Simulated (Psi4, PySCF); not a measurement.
C2H6N, charge -1, singlet, at a GFN2-xTB geometry (a state made from the parent by changing its charge) (in this run its highest filled SCF level lies above zero, so its values depend strongly on the basis, on diffuse functions most of all), atoms displaced at random by about 0.03 Å a coordinate. Base run: TPSS/6-31G, gradient (PySCF).

Here is a job for PySCF.
```python
from pyscf import gto, scf, dft

mol = gto.Mole()
mol.atom = '''
    C    -1.29020019    0.31566177    0.01852501
    C     0.20785068   -0.40862605   -0.27933118
    N     1.33867456    0.25383541    0.08924902
    H    -2.10834517   -0.16048696   -0.30868860
    H    -1.21033385    1.28006608   -0.33461679
    H    -1.40189789    0.37045214    1.14817116
    H    -0.03059296   -1.51859673    0.14396597
    H     0.17549960   -0.55449642   -1.35823157
    H     1.35682488    0.31955634    1.16085533
'''
mol.basis = '6-31g'
mol.charge = -1
mol.verbose = 3
mol.build()

mf = dft.RKS(mol)
mf.xc = 'tpss'
mf.kernel()
g = mf.nuc_grad_method()
grad = g.kernel()
```

Programs used: Psi4, PySCF; a row that names a program was run with it.

The coordinate followed is x of atom 3.

Variants of this job, named by their change:

```
change                                                  dE/dx (Eh/bohr)  net force (Eh/bohr)
------------------------------------------------------  ---------------  -------------------
base                                                          -0.034676             0.000034
grids.level = 0; grid_response = on                           -0.031372             0.000000
grids.level = 5; grid_response = off                          -0.034699             0.000001
conv_tol = 1e-11                                              -0.034675             0.000034
code = psi4                                                   -0.034756             0.000052
grids.level = 1; grid_response = on                           -0.034734             0.000000
grids.level = 5; grid_response = on                           -0.034700             0.000000
density fitting = on                                          -0.034679             0.000034
grids.level = 1; grid_response = off                          -0.034494             0.000760
conv_tol = 1e-4                                               -0.034312             0.000034
finite difference step (bohr) = 1e-3; conv_tol = 1e-11        -0.034710                    -
finite difference step (bohr) = 1e-5; conv_tol = 1e-11        -0.034710                    -
```

The net force is zero for an exact gradient.
